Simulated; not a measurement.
Harmonic frequencies (cm⁻¹) at PBE0-D4/def2-TZVP from the program: 18, 46, 52, 87, 124, 153, 268, 344, 376, 430, 530, 541, 634, 660, 695, 865, 875, 935, 938, 1000, 1186, 1213, 1315, 1435, 1438, 2148, 2185, 2191, 2550, 3032, 3103, 3130, 3815.

Each molecule was computed in one conformer, which needn't be the lowest.

(1) Which molecule is it?
A. `CNC(O)S`
B. `C/C(Cl)=N\[SiH3]`
C. `[CH3][Al]([SiH3])[BH]O`
D. `[BH2][AlH][O][SiH3]`

Results:

(1) C.

Wall-clock times of runs on species here: PBE0-D4/def2-TZVP vibrational analysis (4 runs), 2.2 to 4.4 min each. They ran on 2 to 4 threads of Arm Neoverse V2 or Intel Xeon Platinum 8375C (where recorded). Some shared hosts; development build.
